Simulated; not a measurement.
Reactions of C$_{3}$H$_{6}$O$_{2}$ (`CC=C(O)O`).

Program: an electronic-structure code. Geometries: PBE0-D4/def2-TZVP. ΔE: electronic, gas phase. CBS: MP2 limit from def2 TZ/QZ plus the TZ coupled-cluster correction, frozen cores. This one scheme is used for every species, atoms too. Double bonds are as drawn, so ΔE can hold a change between cis and trans. Functionals use def2-TZVPP. Open shells (•) are unrestricted, without spin–orbit coupling. Spin–orbit coupling would lower the free atoms: a little for C, O. One conformer a species, not always the lowest.

| reaction | r2SCAN-D4 (kJ/mol) | HF/CBS(def2) (kJ/mol) |
| --- | --- | --- |
| `CC=C(O)O` → `CCOC=O` | -54 | -68 |
| `CC=C(O)O` + H₂ → `C=C(O)O` + CH₄ | -70 | -91 |
| `CC=C(O)O` → 3 C• + 6 H• + 2 O• | 4498 | 3173 |
| `CC=C(O)O` + HCl → `C/C=C(\O)Cl` + H₂O | 11 | 23 |
| `CC=C(O)O` → `[CH2]` (triplet) + `C=C(O)O` | 412 | 284 |
| `CC=C(O)O` → `COC(C)=O` | -74 | -91 |
| `CC=C(O)O` + H₂ → `C/C=C/O` + H₂O | -52 | -75 |
| `CC=C(O)O` + `Cc1ncc[nH]1` → `CCc1ncc[nH]1` + `C=C(O)O` | 2 | -3 |
| `CC=C(O)O` → `COCC=O` | 65 | 36 |
| `CC=C(O)O` + CH₃OH → `COC=C(O)O` + CH₄ | 17 | 21 |

Give the CCSD(T)/CBS values in the same order. (An estimate is asked.)

The calculation gave: -51, -68, 4477, 2, 435, -68, -70, 0, 59, 25 kJ/mol.

Largest T1 diagnostic: 0.014, for `CCOC=O`.

Wall times of runs on species here: PBE0-D4/def2-TZVP vibrational analysis (13 runs), 0.15 s to 3.7 min each. They ran on 2 to 4 threads of various AMD EPYC, Arm Neoverse and Intel Xeon processors (where recorded), plus one NVIDIA H100 GPU for one of the runs. Some shared hosts and GPUs; development build.
